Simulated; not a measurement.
The protactinium ion Pa79+, configuration [Ne] 3s2.

Calculated with a radial shooting solver on a logarithmic mesh with Libxc functionals: scalar-relativistic Kohn-Sham, BLYP, spin-polarised, spherical densities, finite nucleus; Fermi nuclear charge, rms radius 5.6995 fm.

Energy parts (eV):
| part | energy |
|---|---|
| total | -503605.85 |
| kinetic | 620967.16 |
| electron-nucleus | -1152833.71 |
| Hartree | 33492.25 |
| exchange-correlation | -5231.54 |

Orbitals (lengths in bohr, moments of r in powers of bohr; <r^-3> diverges for s and p1/2):
[
 {"orbital": "1s", "occ.": "2", "eigenvalue (eV)": "-120712.3", "<r^-3>": "-", "<1/r>": "120.3", "<r^4>": "2.069e-07", "<r>": "0.01387"},
 {"orbital": "2s", "occ.": "2", "eigenvalue (eV)": "-28446.92", "<r^-3>": "-", "<1/r>": "28.70", "<r^4>": "0.00002691", "<r>": "0.05758"},
 {"orbital": "2p", "occ.": "6", "eigenvalue (eV)": "-25005.41", "<r^-3>": "46720", "<1/r>": "24.13", "<r^4>": "0.00002362", "<r>": "0.05326"},
 {"orbital": "3s", "occ.": "2", "eigenvalue (eV)": "-11635.57", "<r^-3>": "-", "<1/r>": "11.49", "<r^4>": "0.0007234", "<r>": "0.1394"},
 {"orbital": "3p", "occ.": "0", "eigenvalue (eV)": "-10640.15", "<r^-3>": "13700", "<1/r>": "10.19", "<r^4>": "0.0007796", "<r>": "0.1399"},
 {"orbital": "4s", "occ.": "0", "eigenvalue (eV)": "-6258.016", "<r^-3>": "-", "<1/r>": "6.001", "<r^4>": "0.008224", "<r>": "0.2618"}
]

The highest occupied level is 3s at -11635.6 eV. For comparison, the ionisation energy in NIST's Atomic Spectra Database is 11660 eV (theoretical). In exact Kohn-Sham theory the highest level is minus the ionisation energy, but local and semilocal functionals leave it too shallow, through self-interaction and a potential that decays too fast; potentials with the right tail come closer. The density falls to 0.001 e/bohr^3 at r = 0.42 bohr. The electron density at the nucleus is 6.296e+06 e/bohr^3 (large components only). Summed over all electrons, <r^2> = 0.07358 bohr^2, which gives a Langevin (diamagnetic) susceptibility term of -0.0583 x 10^-6 cm^3/mol.

Beside tabulated values, note that scalar-relativistic runs lack spin-orbit coupling.

Time and hardware: the run behind this needed 0.1 s of wall time on one thread (processor not recorded).
